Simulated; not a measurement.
Isoelectronic series with 87 electrons, all held in the configuration [Rn] 5f1, which need not be the ground one along the series. Calculated with a radial shooting solver on a logarithmic mesh with Libxc functionals: scalar-relativistic Kohn-Sham, BLYP, spin-unpolarised, spherical densities, point nucleus. Total energies (hartree) and orbital eigenvalues (hartree) (* marks an orbital that is empty in some or all of the ions):

ion,E (hartree),7s*,6d*,5f,6p
Pa4+,-27204.6964,-1.10754,-1.18053,-1.38693,-2.07411
Es12+,-33791.2327,-4.91711,-5.75960,-8.00084,-7.57756
Bh20+,-41421.2172,-10.62541,-12.51699,-17.68863,-15.34607
Mc28+,-50318.7668,-18.26728,-21.27319,-30.14612,-25.27131

5f drops below 6p between Pa4+ and Es12+.

Timing: 4 timed runs behind this took 0.2 to 0.22 s of wall time each, on one thread (processor not recorded).
